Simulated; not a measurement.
Consider the formal exchange of groups at a Ga–S bond: `[CH3][Ga]([F])[SH]` + `BC` → `C[BH][Ga]([CH3])[F]` + H₂S.

Computed with an electronic-structure code on PBE0-D4/def2-TZVP structures; ΔE is electronic, products minus reactants. CCSD(T)/CBS is the MP2 limit (def2-TZVPP, def2-QZVPP) plus CCSD(T) − MP2 in def2-TZVPP, frozen cores. This one scheme is used for every species. For Ga outer-core shells are correlated without core-valence functions, which leaves a few kJ/mol of doubt a bond. Scalar relativity is left out up to krypton. Each species was taken in one conformer, which may not be the lowest.

`[CH3][Ga]([F])[SH]`:

Z-matrix (Å, degrees):
```
C
Ga 1 1.946
H 1 1.091 2 109.3
H 1 1.089 2 111.6 3 -121.0
H 1 1.092 2 109.3 3 118.1
F 2 1.759 1 118.2 3 -58.5
S 2 2.191 1 131.0 3 121.5
H 7 1.344 2 93.2 1 0.0
```

`BC`:

Cartesian coordinates in Å:
```
B 0.586 0.052 -0.654
C -0.458 -0.116 0.478
H 1.752 -0.137 -0.449
H 0.259 0.440 -1.740
H -0.177 -0.812 1.270
H -0.483 0.883 0.951
H -1.478 -0.310 0.144
```

`C[BH][Ga]([CH3])[F]`:

```xyz
12

C     2.086    0.086   -1.058
B     0.996    0.907   -0.319
Ga   -0.969    0.262   -0.006
C    -1.986   -0.749    1.332
F    -2.048    0.781   -1.326
H     2.834    0.698   -1.569
H     2.632   -0.401   -0.228
H     1.746   -0.714   -1.715
H     1.321    1.964    0.152
H    -2.821   -0.139    1.687
H    -1.382   -1.055    2.187
H    -2.411   -1.640    0.864
```

H₂S:

Cartesian coordinates in Å:
```
S 0.275 0.111 -0.544
H -0.467 -0.899 -0.067
H 0.192 0.788 0.611
```

| species | CCSD/def2-TZVPP energy (Eh) |
| --- | --- |
| `[CH3][Ga]([F])[SH]` | -2461.44169 |
| `BC` | -65.78753 |
| `C[BH][Ga]([CH3])[F]` | -2128.26532 |
| H₂S | -398.92311 |

Q: Work out ΔE.

A: ΔE = (-2128.26532) + (-398.92311) − (-2461.44169) − (-65.78753) = 0.04079 Eh = +1.11 eV. CCSD(T)/CBS gives +1.10 eV.

Largest T1 diagnostic among the species: 0.013.

From PBE to PBE0 (25 % exact exchange), in def2-TZVPP and without D4, ΔE moves by +0.06 eV. In def2-TZVPP, CCSD(T) changes the Hartree–Fock value by −0.17 eV (the triples alone add +0.00 eV) and MP2 changes it by −0.09 eV.

Wall times of runs on species here (3 to 12 atoms): PBE0-D4/def2-TZVPP single point (4 runs), 0.25 to 4.1 s each on 2 to 4 threads; MP2/def2-QZVPP single point (2 runs), 14 to 47 s each on 4 threads; PBE0-D4/def2-TZVP vibrational analysis (3 runs), 2.9 to 93 s each on 2 to 4 threads; PBE0-D4/def2-TZVP relaxation (4 runs), 0.6 to 92 s each on 2 to 4 threads. The processor was Arm Neoverse V1 (where recorded). Some hosts were shared with other jobs. The program was a development build.
